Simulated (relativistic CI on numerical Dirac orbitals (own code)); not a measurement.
**Hyperfine structure of Pa L, mass number 231**

Method of calculation: Dirac-Coulomb-Breit CI, separate exchange-only KLI orbitals for each configuration, a model potential for QED, unscaled Slater integrals (own radial code, finite nucleus).

Configurations in the expansion (outside the closed core [Ar] 3d10): 4s²4p⁶4d⁶, 4s²4p⁶4d⁵4f, 4s²4p⁵4d⁷, 4s²4p⁴4d⁸, 4s4p⁶4d⁷, 4s4p⁶4d⁶4f, 4p⁶4d⁸, 4s4p⁵4d⁸, 4s²4p⁶4d⁵5s, 4s²4p⁶4d⁵5d, 4s²4p⁴4d⁷5s, 4s²4p⁶4d⁴5s², 4s4p⁶4d⁶5s, 4s²4p⁶4d⁵6s, 4p⁶4d⁷5s, 4s4p⁶4d⁵5s². Levels of other configurations are missing.

Nuclear spin I = 3/2, μ = 1.99 μN, Q = -1.72 b (tables of Stone and Pyykkö). The electronic factors are computed for point nuclear moments, without core polarisation or the Bohr-Weisskopf and QED corrections.

| Level | E (eV) | A (MHz) | B (MHz) |
| --- | --- | --- | --- |
| 4s²4p⁶4d⁶ ⁵D3 | 49.2892 | 20010 | 857 |
| 4s²4p⁶4d⁶ ³G5 | 54.9383 | 39940 | -39800 |
| 4s²4p⁶4d⁶ ³H6 | 55.4311 | 44740 | 78000 |
| 4s²4p⁶4d⁶ ³P1 | 66.1011 | 19000 | -54400 |

Levels with J = 0, under 50 % of one LS term, or S terms without an open s electron are left out. Small factors come from cancelling terms and can be off by tens of per cent or more.

At this charge energies of transitions that change n are usually good to better than 1 %, and those within a shell (Δn = 0) to a few per cent.

**Question.** Give the hyperfine levels of 4s²4p⁶4d⁶ ⁵D3 relative to its centre of gravity.

**Answer.** With K = F(F + 1) − I(I + 1) − J(J + 1), E = AK/2 + B[¾K(K + 1) − I(I + 1)J(J + 1)]/[2I(2I − 1)J(2J − 1)]: F = 3/2: -119500, F = 5/2: -70150, F = 7/2: -428.7, F = 9/2: 90240 MHz.

LS names give the leading component of a level, which can be under half, so a name can repeat, a term be missing and a line seem to break the LS rules.

Cost: the calculation behind this needed 1.4 s (wall time) on one thread (processor not recorded).
